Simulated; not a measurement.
Geometry (Å), basis def2-TZVPD:
```xyz
2

Cs     0.00000     0.00000    -0.98648
Cl     0.00000     0.00000     3.19156
```

Output of a run of the program:

```
WARN dft: RAYON_NUM_THREADS=1 ignored (pool sized by the plan → 1); use --threads N
Functional definition: B97M-V
integrals: 0.06 GiB planned
589 factors; their error is unknown
mean field: 0.49 GiB planned
mean field evaluation 1: about -13039.6868 eV, gradient 4.1e1 eV
mean field evaluation 2: about -12831.2593 eV, gradient 8.9e1 eV
mean field evaluation 4: about -13062.5549 eV, gradient 2.0e0 eV
mean field evaluation 8: about -13062.5747 eV, gradient 6.7e-2 eV
mean field evaluation 16: about -13062.5748 eV, gradient 2.4e-5 eV
mean field evaluation 32: about -13062.4312 eV, gradient 1.9e-1 eV
mean field -13062.57475176 eV, -480.0407679962 hartree, gradient 4.1e-6 eV, S^2 0.754290; 7 other end points of the search recorded, 0 dependent functions left out
the calculation of the forces begins
reference -13062.57482956 eV, -480.0407708552 hartree; 13, 12 occupied and 65, 66 virtual orbitals, 589 factors
Total energy: -13062.57482956 eV, -480.0407708552 hartree
Atom 0 at    -0.000000    -0.000000    -0.986481 Å, force     0.000000     0.000000     0.080382 eV/Å
Atom 1 at     0.000000     0.000000     3.191555 Å, force     0.000000     0.000000    -0.080382 eV/Å
Dipole moment:    -0.000000    -0.000000    -0.828929 e Å
```

### Question
Write an input that produces this run.

### Answer
One answer among several that fit: 
Input:
```yaml
crystal:
  periodic: [false, false, false]
  atoms:
    - {symbol: Cs, position_ang: [-0.00000000, -0.00000000, -0.98648077]}
    - {symbol: Cl, position_ang: [0.00000000, 0.00000000, 3.19155545]}
basis:
  gaussian:
    orbitals: def2-TZVPD
hamiltonian:
  xc: {name: B97M-V}
total_charge: 1
magnetization: {spin_polarized: true, initial_magnetization: 1}
output: {forces: true}
```
